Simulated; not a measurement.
`C=C[SiH2]N[SiH2]O` + `NBO` → `OBN[SiH2]O` + `C=C[SiH2]N`  (ligand exchange at the Si–N bond)

Computed with an electronic-structure code on PBE0-D4/def2-TZVP structures; ΔE is electronic, products minus reactants. CBS: MP2 limit from def2 TZ/QZ plus the TZ coupled-cluster correction, frozen cores. This one scheme is used for every species. DFT in def2-TZVPP. B3LYP here is the variant with VWN-RPA as its local correlation; programs differ in this. One conformer a species, not always the lowest.

```json
{"level": "B3LYP", "ΔE (eV)": "0.18"}
{"level": "CCSD/CBS(def2)", "ΔE (eV)": "0.21"}
```

(1) What does CCSD(T)/CBS give? (An estimate is asked.)

Largest T1 diagnostic among the species: 0.012.

## Answers

(1) The calculation gave: +0.22 eV. The listed levels differ from it by -0.04, -0.01 eV.

In def2-TZVPP, CCSD(T) changes the Hartree–Fock value by +0.04 eV (the triples alone add +0.01 eV) and MP2 changes it by +0.06 eV. The D4 term adds +0.06 eV with B3LYP and +0.04 eV with PBE0; it sums over pairs of atoms, weighted by their polarisabilities, and B3LYP, whose exchange is more repulsive, gets the larger term.

CCSD(T)/CBS has its own doubt, a few kJ/mol and more with outer-core shells, so smaller differences from it don't rank the levels.

Wall-clock times of runs on species here (7 to 15 atoms): PBE0-D4/def2-TZVPP single point (4 runs), 1.8 to 6.5 s each on 2 to 4 threads, plus one NVIDIA H100 GPU for one of the runs; PBE0-D4/def2-TZVP vibrational analysis (3 runs), 62 s to 5.3 min each on 2 to 4 threads. They ran on AMD EPYC 7R13 or virtual AMD Turin (where recorded). Some hosts and some GPUs were shared, and the program was a development build.
